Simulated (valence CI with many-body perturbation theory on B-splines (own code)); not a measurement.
# Hyperfine factors and g values of Cn⁷¹⁺

Computed by relativistic CI+MBPT: five valence electrons over a frozen Dirac-Fock core [Kr], a basis of 7 s, 7 p, 8 d, 6 f, 4 g, 1 h functions for each j, with the one-electron correlation potential Σ1 (screened to all orders), the two-electron term Σ2, the three-electron term Σ3, Breit, model QED; selected single and double excitations, second order for the rest, scaled by the run's own slope (own B-spline code, finite nucleus).

The last digits are not significant, and no measured levels were compared; by estimate large intervals hold to a few tenths of a per cent, small ones and those within an open d or f shell to about a per cent. Excitations out of the core, of the other parity, are not computed and may begin above about 254 eV (a cautious bound); beyond it only levels of the ground parity were kept, without lifetimes. The start configuration was taken from a lighter ion of the sequence.

A/g_I is the dipole constant over the nuclear g factor μ/I (μ in nuclear magnetons, uniformly magnetised nucleus), B/Q the quadrupole constant per barn. Both hold the static response of the core; the bare values leave it out. Large factors of s and p1/2 electrons are usually good to 5 to 10 %; those of open d and f shells near neutrality can be off by tens of per cent, and small factors of p3/2, d and f electrons come from cancelling terms and can be off by a factor of two or in sign, in half-filled shells by more. B is blank for J = 1/2, where it vanishes, and for nearly pure S terms. Energies count from the lowest level.

Levels are named by their leading jj configuration (3d3/2^4 stands for four electrons in 3d with j = 3/2), which in mixed levels can hold well under half, so a name can repeat and another be missing. Letters in brackets count levels of one name in rising energy.

| Level | E (Ry) | g | A/g_I (MHz) | A/g_I bare | B/Q (MHz/b) | B/Q bare |
| --- | --- | --- | --- | --- | --- | --- |
| (4d3/2^4 4d5/2) J=5/2 | 0.000 | 1.210 | 48700 | 52500 | 116000 | 110000 |
| (4d3/2^3 4d5/2^2) J=5/2 [a] | 10.829 | 1.306 | 23300 | 27900 | 32100 | 29900 |
| (4d3/2^3 4d5/2^2) J=7/2 [a] | 11.389 | 1.168 | 54700 | 57800 | 138000 | 133000 |
| (4d3/2^3 4d5/2^2) J=11/2 | 11.491 | 1.083 | 77300 | 79700 | -30800 | -31700 |
| (4d3/2^3 4d5/2^2) J=3/2 [a] | 11.496 | 1.095 | 78200 | 81000 | 105000 | 101000 |
| (4d3/2^3 4d5/2^2) J=9/2 | 11.775 | 1.122 | 67200 | 69900 | 132000 | 127000 |
| (4d3/2^3 4d5/2^2) J=5/2 [b] | 11.990 | 1.114 | 69700 | 72400 | -14500 | -13600 |
| (4d3/2^3 4d5/2^2) J=7/2 [b] | 12.181 | 1.048 | 86700 | 88800 | -157000 | -151000 |
| (4d3/2^3 4d5/2^2) J=1/2 | 12.272 | 1.665 | -55600 | -46800 |  |  |
| (4d3/2^3 4d5/2^2) J=3/2 [b] | 13.200 | 0.813 | 142000 | 142000 | -153000 | -147000 |
| (4d3/2^2 4d5/2^3) J=5/2 [a] | 22.144 | 1.347 | 9340 | 14100 | 2740 | 2670 |
| (4d3/2^2 4d5/2^3) J=7/2 [a] | 22.628 | 1.205 | 45800 | 49300 | -1400 | -1360 |
| (4d3/2^2 4d5/2^3) J=11/2 | 22.676 | 1.092 | 74200 | 76600 | 718 | 744 |
| (4d3/2^2 4d5/2^3) J=9/2 [a] | 22.761 | 1.139 | 62400 | 65200 | -4390 | -4250 |
| (4d3/2^2 4d5/2^3) J=13/2 | 22.966 | 1.064 | 81200 | 83300 | -0.465 | 46.1 |
| (4d3/2^2 4d5/2^3) J=1/2 [a] | 23.005 | 0.392 | 250000 | 246000 |  |  |
| (4d3/2^2 4d5/2^3) J=3/2 [a] | 23.097 | 1.151 | 59900 | 62900 | -341 | -419 |
| (4d3/2^2 4d5/2^3) J=5/2 [b] | 23.130 | 1.017 | 93000 | 94700 | -4340 | -4100 |
| (4d3/2^2 4d5/2^3) J=9/2 [b] | 23.430 | 1.097 | 72900 | 75300 | 857 | 834 |
| (4d3/2^2 4d5/2^3) J=7/2 [b] | 23.542 | 0.979 | 103000 | 104000 | -2650 | -2520 |
| (4d3/2^2 4d5/2^3) J=3/2 [b] | 23.619 | 0.865 | 131000 | 131000 | 5650 | 5580 |
| (4d3/2^2 4d5/2^3) J=5/2 [c] | 23.630 | 1.049 | 84800 | 86700 | 2930 | 2720 |
| (4d3/2^2 4d5/2^3) J=1/2 [b] | 23.962 | 1.727 | -83500 | -75000 |  |  |
| (4d3/2^2 4d5/2^3) J=7/2 [c] | 23.995 | 1.022 | 91800 | 93500 | 2270 | 2160 |
| (4d3/2^2 4d5/2^3) J=9/2 [c] | 24.438 | 1.100 | 72300 | 74700 | 12300 | 11900 |
| (4d3/2^2 4d5/2^3) J=3/2 [c] | 25.158 | 1.174 | 54000 | 57200 | -10800 | -10500 |
| (4d3/2^2 4d5/2^3) J=5/2 [d] | 25.426 | 1.172 | 54300 | 57400 | 9420 | 9160 |
| (4d3/2 4d5/2^4) J=5/2 [a] | 34.081 | 1.271 | 26100 | 30000 | -36000 | -33800 |
| (4d3/2 4d5/2^4) J=7/2 [a] | 34.595 | 1.174 | 54000 | 57200 | -144000 | -139000 |
| (4d3/2 4d5/2^4) J=11/2 | 34.699 | 1.074 | 78100 | 80200 | 30600 | 31600 |
| (4d3/2 4d5/2^4) J=3/2 [a] | 34.719 | 1.042 | 81900 | 83500 | -106000 | -102000 |
| (4d3/2 4d5/2^4) J=9/2 | 35.009 | 1.116 | 67700 | 70300 | -141000 | -135000 |
| (4d3/2 4d5/2^4) J=5/2 [b] | 35.239 | 1.107 | 69700 | 72100 | 20100 | 19100 |
| (4d3/2 4d5/2^4) J=7/2 [b] | 35.413 | 1.030 | 88500 | 90200 | 165000 | 159000 |
| (4d3/2 4d5/2^4) J=1/2 | 35.640 | 1.504 | -45600 | -40500 |  |  |
| (4d3/2 4d5/2^4) J=3/2 [b] | 36.533 | 0.836 | 141000 | 141000 | 160000 | 154000 |

Timing: the calculation behind this took 2.8 min of wall time on one thread of Intel Xeon at 2.3 GHz. The host was shared, so the time is rough.
